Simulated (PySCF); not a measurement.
# Correlation energy of Cr+ (chromium, charge +1)

[Ar] 3d4 4s1, high-spin 6D determinant (an excited configuration). Calculation: PySCF 2.14, in x2c-TZVPPall with one added diffuse shell each of s, p, d, f type (7s6p5d3f1g, 80 functions); the spin-free X2C one-electron Hamiltonian (Gaussian nucleus). Frozen: [Ar]; 5 electrons correlated.

```
  level  correlation energy (mhartree)
   CCSD                         -58.36
    (T)                          -0.76
CCSD(T)                         -59.12
```

Diagnostics: T1 = 0.0080, D1 = 0.0158, largest double amplitude 0.018.

Problem. Is a single reference adequate?

Solution. Yes: T1 lies below 0.03 and no double amplitude reaches 0.07.

The PySCF run behind this needed 5.9 s (wall time) on one thread of Arm Neoverse V2. The host was shared, so the time is rough. Work shared with other runs, such as the integrals, isn't counted.
